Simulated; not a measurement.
Isoelectronic series with 52 electrons, all held in the configuration [Kr] 4d10 5s2 5p4, which need not be the ground one along the series. All-electron calculation, scalar-relativistic Kohn-Sham, PBEsol, spin-polarised, spherical densities, point nucleus; open shells are filled with parallel spins first (spin-orbit coupling, left out, can overturn this in heavy ions). Program: a radial shooting solver on a logarithmic mesh with Libxc functionals. Total energies (hartree) and orbital eigenvalues (eV):

| ion | E (hartree) | 5p down | 5p up | 5s down |
|---|---|---|---|---|
| Te | -6791.60814 | -5.2202 | -6.4696 | -14.4268 |
| La5+ | -8484.5295 | -68.7026 | -70.7687 | -86.9175 |
| Sm10+ | -10394.9104 | -167.4101 | -170.1011 | -195.6100 |
| Ho15+ | -12529.5898 | -297.4074 | -300.6712 | -337.2313 |
| Hf20+ | -14897.2767 | -457.7484 | -461.5634 | -511.4848 |
| Ir25+ | -17508.5721 | -648.2321 | -652.5885 | -718.9277 |
| Pb30+ | -20376.3154 | -868.9829 | -873.8775 | -960.6227 |
| Fr35+ | -23516.1586 | -1120.313 | -1125.747 | -1238.073 |
| U40+ | -26947.4347 | -1402.665 | -1408.641 | -1553.257 |

Time and hardware: 9 timed runs behind this needed 0.22 to 0.23 s of wall time each (median 0.22 s), on one thread (processor not recorded).
